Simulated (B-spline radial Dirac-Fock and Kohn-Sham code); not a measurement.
The free flerovium atom: differential elastic cross section for electrons at 118 eV

Method: relativistic (Dirac) partial waves in the static field of the Dirac-Fock atom with Furness-McCarthy exchange, without polarisation or absorption potentials. Computed with a B-spline atomic structure program. Below a few hundred eV the neglected polarisation potential matters, most of all at small angles.

| θ (°) | dσ/dΩ (a₀²/sr) | Sherman function |
| --- | --- | --- |
| 0 | 94.0 | 0.000 |
| 0.5 | 93.9 | 0.000 |
| 1 | 93.4 | 0.001 |
| 2 | 91.7 | 0.001 |
| 4 | 85.1 | 0.003 |
| 8 | 65.4 | 0.009 |
| 12 | 46.4 | 0.021 |
| 16 | 32.7 | 0.039 |
| 24 | 15.9 | 0.093 |
| 32 | 5.78 | 0.191 |
| 45 | 0.0847 | 0.592 |
| 60 | 1.13 | -0.436 |
| 75 | 0.292 | -0.845 |
| 90 | 0.395 | 0.191 |
| 105 | 0.0776 | 0.732 |
| 120 | 0.927 | -0.089 |
| 135 | 1.67 | -0.003 |
| 150 | 0.0117 | -0.003 |
| 165 | 4.84 | -0.027 |
| 180 | 10.4 | 0.000 |

Q: What integrated cross sections go with this distribution?

A: The total elastic cross section is 34.4 a₀², the first transport cross section 13.5 a₀² and the second, weighted with (3/2) sin²θ, 10.7 a₀². The mean deflection is ⟨1 − cos θ⟩ = 0.394, and 18 % of the collisions scatter beyond 90°.

On this grid of angles the cross section has minima near 45°, 75°, 105°, 150°, from interference among the few low partial waves with large phase shifts.

Phase shifts modulo π (rad) for κ = −1 to −5: 1.294, 1.512, -1.387, 1.388, -0.570.
